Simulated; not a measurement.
Stepwise reaction of `C[Si](O)(O)F` with hydrogen fluoride, as a gas-phase model of exchange steps in deposition or etching. ΔE in kJ/mol; ΔG adds harmonic PBE0-D4 terms to CCSD(T)/CBS, at 1 bar.

Program: an electronic-structure code. Geometries: PBE0-D4/def2-TZVP. ΔE: electronic, gas phase. CCSD(T)/CBS adds triple-zeta CCSD(T) − MP2 to the extrapolated MP2 energy (def2 sets, frozen cores). This one scheme is used for every species. DFT in def2-TZVPP. B3LYP here is the variant with VWN-RPA as its local correlation; programs differ in this. Each species was taken in one conformer, which may not be the lowest.

| step | reaction | PBE-D4 | B3LYP-D4 | ωB97M-V | CCSD(T)/CBS | ΔG(600 K) |
| --- | --- | --- | --- | --- | --- | --- |
| 1 | `C[Si](O)(O)F` + H–F → `C[Si](O)(F)F` + H₂O | -43.0 | -45.1 | -44.9 | -44.6 | -46.0 |
| 2 | `C[Si](O)(F)F` + H–F → `C[Si](F)(F)F` + H₂O | -36.5 | -38.0 | -38.0 | -38.5 | -33.3 |

**Question.** By hand: ΔE of the 2 steps together at CCSD(T)/CBS.

**Answer.** (-44.6) + (-38.5) = -83.1 kJ/mol, or -41.5 kJ/mol a step.

In ΔE each step is higher than the one before. All are downhill at CCSD(T)/CBS. ΔG lies between -46.0 and -33.3 kJ/mol a step. PBE-D4 differs from CCSD(T)/CBS by 1.6 to 2.0 kJ/mol a step. Isolated molecules leave out the surface, adducts and barriers. Largest T1 diagnostic: 0.011.

Wall times of runs on species here (2 to 10 atoms): PBE-D4/def2-TZVPP single point (5 runs), 0.2 to 4.2 s each on 2 to 4 threads; PBE0-D4/def2-TZVP vibrational analysis (5 runs), 0.8 s to 1.8 min each on 2 to 4 threads, plus one NVIDIA H100 GPU for one of the runs. They ran on AMD EPYC 7B13 or AMD EPYC 7R13 (where recorded). Some hosts and some GPUs were shared with other jobs. The program was a development build.
